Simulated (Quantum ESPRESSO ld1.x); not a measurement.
The plutonium ion Pu62+, 32 electrons, occupied as [Ar] 3d10 4s2 4p2. All-electron calculation, scalar-relativistic Kohn-Sham, LDA (Slater exchange, Perdew-Wang correlation), spin-polarised, spherical densities, point nucleus; open shells are filled with parallel spins first. Program: ld1.x of Quantum ESPRESSO 7.5.

Radial electron density D(r) = 4 pi r^2 rho(r):

```
   r/bohr * D(r) (the largest magnitude, 181, reaches the edge; | marks zero)
 0.001088 |       *
 0.001217 |         *
 0.001372 |          *
 0.001547 |            *
 0.001744 |              *
 0.001967 |                *
   0.0022 |                  *
 0.002481 |                    *
 0.002797 |                       *
 0.003153 |                          *
 0.003527 |                            *
 0.003977 |                               *
 0.004484 |                                 *
 0.005055 |                                    *
   0.0057 |                                      *
 0.006375 |                                       *
 0.007188 |                                        *
 0.008105 |                                        *
 0.009138 |                                        *
  0.01022 |                                       *
  0.01152 |                                      *
  0.01299 |                                     *
  0.01465 |                                    *
  0.01652 |                                   *
  0.01848 |                                   *
  0.02083 |                                     *
  0.02349 |                                        *
  0.02648 |                                           *
  0.02962 |                                               *
   0.0334 |                                                   *
  0.03765 |                                                      *
  0.04246 |                                                      *
  0.04787 |                                                    *
  0.05354 |                                                *
  0.06037 |                                            *
  0.06806 |                                        *
  0.07674 |                                       *
  0.08584 |                                         *
  0.09678 |                                            *
   0.1091 |                                               *
    0.123 |                                               *
   0.1387 |                                           *
   0.1552 |                                   *
   0.1749 |                          *
   0.1972 |                  *
   0.2224 |            *
   0.2488 |         *
   0.2805 |       *
   0.3162 |     *
   0.3565 |   *
    0.402 | *
   0.4496 |*
    0.507 *
   0.5716 *
   0.6445 *
   0.7209 *
   0.8128 *
```

D(r) has 3 maxima, at r = 0.00817, 0.0405, 0.115 bohr, and minima at 0.0169, 0.0755 bohr, inside which lie 1.85, 10.88 electrons.

Time and hardware: the calculation behind this took 0.85 s of wall time on one thread of Intel Xeon at 2.6 GHz. The host was shared, so the time is rough.
